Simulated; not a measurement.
Pa, 91 electrons, occupied as [Rn] 5f2 6d1 7s2. Method: Dirac Kohn-Sham, BLYP, spin-unpolarised, spherical densities, finite nucleus; open shells fill j = l - 1/2 first; Fermi nuclear charge, rms radius 5.6995 fm; computed with a radial shooting solver on a logarithmic mesh with Libxc functionals.

Unscreened Slater integrals over Kohn-Sham orbitals (cm^-1). Large and small components are both included. Empty in this configuration: 6d5/2.

integral,value
"F0(5f5/2,5f5/2)",126820
"F2(5f5/2,5f5/2)",60681
"F4(5f5/2,5f5/2)",38823
"F0(5f5/2,6d3/2)",76325
"F2(5f5/2,6d3/2)",26183
"G1(5f5/2,6d3/2)",19785
"G3(5f5/2,6d3/2)",13439
"F0(5f5/2,7s1/2)",59531
"G3(5f5/2,7s1/2)",4940.3
"F0(5f5/2,6p3/2)",109910
"F2(5f5/2,6p3/2)",50348
"G2(5f5/2,6p3/2)",36895
"G4(5f5/2,6p3/2)",26476
"F0(5f5/2,6d5/2)",72313
"F2(5f5/2,6d5/2)",23567
"F4(5f5/2,6d5/2)",12743
"G1(5f5/2,6d5/2)",16991
"G3(5f5/2,6d5/2)",11619
"G5(5f5/2,6d5/2)",8453.9
"F0(6d3/2,6d3/2)",61329
"F2(6d3/2,6d3/2)",31075
"F0(6d3/2,7s1/2)",52321
"G2(6d3/2,7s1/2)",20352
"F0(6d3/2,6p3/2)",74227
"F2(6d3/2,6p3/2)",33501
"G1(6d3/2,6p3/2)",36605
"G3(6d3/2,6p3/2)",22629
"F0(6d3/2,6d5/2)",59235
"F2(6d3/2,6d5/2)",29835
"G2(6d3/2,6d5/2)",29765
"G4(6d3/2,6d5/2)",19326
"F0(7s1/2,7s1/2)",47503
"F0(7s1/2,6p3/2)",58473
"G1(7s1/2,6p3/2)",6460.2
"F0(7s1/2,6d5/2)",51118
"G2(7s1/2,6d5/2)",21326
"F0(6p3/2,6p3/2)",101800
"F2(6p3/2,6p3/2)",55452
"F0(6p3/2,6d5/2)",70588
"F2(6p3/2,6d5/2)",30450
"G1(6p3/2,6d5/2)",31610
"G3(6p3/2,6d5/2)",19579
"F0(6d5/2,6d5/2)",57337
"F2(6d5/2,6d5/2)",28847
"F4(6d5/2,6d5/2)",18691

Time and hardware: the calculation behind this needed 0.23 s on one thread (processor not recorded).
